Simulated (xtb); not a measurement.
xtb input (GFN1-xTB):

```bash
xtb mol.xyz --gfn 1 --sp --chrg 0 --uhf 0
```
mol.xyz:
```
3

Mg     0.00000000     0.00000000     0.00000000
Cl    -0.00000000    -0.00000000    -2.17569806
Cl     0.00000000     0.00000000     2.17569806
```

Output:

```
           -------------------------------------------------
          |                Calculation Setup                |
           -------------------------------------------------

           -------------------------------------------------
          |                 G F N 1 - x T B                 |
           -------------------------------------------------

        Reference                      10.1021/acs.jctc.7b00118
      * Hamiltonian:
        H0-scaling (s, p, d)           1.850000    2.250000    2.000000
        zeta-weighting                 0.000000
      * Dispersion:
        s8                             2.400000
        a1                             0.630000
        a2                             5.000000
        s9                             0.000000
      * Repulsion:
        kExp                           1.500000
        rExp                           1.000000
      * Coulomb:
        alpha                          2.000000
        third order                    atomic
        anisotropic                    false
      * Halogen bond correction:
        rad-scale                      1.300000
        damping                        0.440000

          ...................................................
          :                      SETUP                      :
          :.................................................:
          :  # basis functions                  24          :
          :  # atomic orbitals                  22          :
          :  # shells                            8          :
          :  # electrons                        16          :
          :  # halogen bonds                     0          :
          :  max. iterations                   250          :
          :  Hamiltonian                  GFN1-xTB          :
          :  restarted?                      false          :
          :  GBSA solvation                  false          :
          :  PC potential                    false          :
          :  electronic temp.          300.0000000     K    :
          :  accuracy                    1.0000000          :
          :  -> integral cutoff          0.2500000E+02      :
          :  -> integral neglect         0.1000000E-07      :
          :  -> SCF convergence          0.1000000E-05 Eh   :
          :  -> wf. convergence          0.2000000E-04 e    :
          :  Broyden damping             0.4000000          :
          :  net charge                          0          :
          :  unpaired electrons                  0          :
          ...................................................

 iter      E             dE          RMSdq      gap      omega  full diag
   1     -9.1639803 -0.916398E+01  0.695E+00    2.64       0.0  T
   2     -9.2683753 -0.104395E+00  0.536E+00    4.55       1.0  T
   3     -9.2981744 -0.297991E-01  0.278E+00    3.92       1.0  T
   4     -9.2982328 -0.584151E-04  0.828E-01    3.53       1.0  T
   5     -9.3006048 -0.237195E-02  0.862E-02    3.73       1.0  T
   6     -9.3006215 -0.167077E-04  0.244E-02    3.70       2.4  T
   7     -9.3006233 -0.180140E-05  0.312E-03    3.71      18.5  T
   8     -9.3006233 -0.142468E-07  0.178E-04    3.71     324.0  T
   9     -9.3006233 -0.813802E-10  0.187E-07    3.71  100000.0  T

   *** convergence criteria satisfied after 9 iterations ***

         #    Occupation            Energy/Eh            Energy/eV
      -------------------------------------------------------------
         1        2.0000           -0.9288061             -25.2741
         2        2.0000           -0.9079516             -24.7066
         3        2.0000           -0.5289344             -14.3930
         4        2.0000           -0.4990918             -13.5810
         5        2.0000           -0.4990918             -13.5810
         6        2.0000           -0.4875514             -13.2669
         7        2.0000           -0.4832970             -13.1512
         8        2.0000           -0.4832970             -13.1512 (HOMO)
         9                         -0.3469600              -9.4413 (LUMO)
        10                         -0.1618250              -4.4035
        11                         -0.1618250              -4.4035
        12                         -0.0474769              -1.2919
        13                         -0.0474769              -1.2919
       ...                                ...                  ...
        22                          0.3057771               8.3206
      -------------------------------------------------------------
                  HL-Gap            0.1363370 Eh            3.7099 eV
             Fermi-level           -0.4151285 Eh          -11.2962 eV

 SCC (total)                   0 d,  0 h,  0 min,  0.003 sec
 SCC setup                      ...        0 min,  0.000 sec (  2.878%)
 Dispersion                     ...        0 min,  0.000 sec (  1.170%)
 classical contributions        ...        0 min,  0.000 sec (  0.532%)
 integral evaluation            ...        0 min,  0.001 sec ( 27.690%)
 iterations                     ...        0 min,  0.001 sec ( 35.549%)
 molecular gradient             ...        0 min,  0.001 sec ( 28.262%)
 printout                       ...        0 min,  0.000 sec (  3.605%)

         :::::::::::::::::::::::::::::::::::::::::::::::::::::
         ::                     SUMMARY                     ::
         :::::::::::::::::::::::::::::::::::::::::::::::::::::
         :: total energy              -9.288429520447 Eh    ::
         :: gradient norm              0.013162162691 Eh/a0 ::
         :: HOMO-LUMO gap              3.709917762266 eV    ::
         ::.................................................::
         :: SCC energy                -9.300623293931 Eh    ::
         :: -> electrostatic           0.024695537553 Eh    ::
         :: repulsion energy           0.013051830333 Eh    ::
         :: dispersion energy         -0.000858056849 Eh    ::
         :: halogen bond corr.         0.000000000000 Eh    ::
         :: add. restraining           0.000000000000 Eh    ::
         :: total charge               0.000000000000 e     ::
         :::::::::::::::::::::::::::::::::::::::::::::::::::::

           -------------------------------------------------
          |                Property Printout                |
           -------------------------------------------------

    * Orbital Energies and Occupations

         #    Occupation            Energy/Eh            Energy/eV
      -------------------------------------------------------------
         1        2.0000           -0.9288061             -25.2741
         2        2.0000           -0.9079516             -24.7066
         3        2.0000           -0.5289344             -14.3930
         4        2.0000           -0.4990918             -13.5810
         5        2.0000           -0.4990918             -13.5810
         6        2.0000           -0.4875514             -13.2669
         7        2.0000           -0.4832970             -13.1512
         8        2.0000           -0.4832970             -13.1512 (HOMO)
         9                         -0.3469600              -9.4413 (LUMO)
        10                         -0.1618250              -4.4035
        11                         -0.1618250              -4.4035
        12                         -0.0474769              -1.2919
        13                         -0.0474769              -1.2919
        14                         -0.0474615              -1.2915
        15                         -0.0474615              -1.2915
        16                         -0.0473654              -1.2889
        17                         -0.0473654              -1.2889
        18                         -0.0470615              -1.2806
Note: The following floating-point exceptions are signalling: IEEE_DENORMAL
normal termination of xtb
        19                         -0.0338264              -0.9205
       ...                                ...                  ...
        22                          0.3057771               8.3206
      -------------------------------------------------------------
                  HL-Gap            0.1363370 Eh            3.7099 eV
             Fermi-level           -0.4151285 Eh          -11.2962 eV

  Mulliken/CM5 charges         n(s)   n(p)   n(d)
     1Mg    0.54993  0.70461   0.801  0.649  0.000
     2Cl   -0.27497 -0.35230   1.903  5.375 -0.002
     3Cl   -0.27497 -0.35230   1.903  5.375 -0.002

Wiberg/Mayer (AO) data.
largest (>0.10) Wiberg bond orders for each atom

 ---------------------------------------------------------------------------
     #   Z sym  total        # sym  WBO       # sym  WBO       # sym  WBO
 ---------------------------------------------------------------------------
     1  12 Mg   2.117 --     2 Cl   1.058     3 Cl   1.058
     2  17 Cl   1.218 --     1 Mg   1.058     3 Cl   0.160
     3  17 Cl   1.218 --     1 Mg   1.058     2 Cl   0.160
 ---------------------------------------------------------------------------

Topologies differ in total number of bonds
Writing topology from bond orders to xtbtopo.mol

 dipole moment from electron density (au)
     X       Y       Z
   0.0000  -0.0000   0.0000  total (Debye):    0.000

           -------------------------------------------------
          | TOTAL ENERGY               -9.288429520447 Eh   |
          | GRADIENT NORM               0.013162162691 Eh/α |
          | HOMO-LUMO GAP               3.709917762266 eV   |
           -------------------------------------------------

------------------------------------------------------------------------
------------------------------------------------------------------------
 total:
 SCF:
```
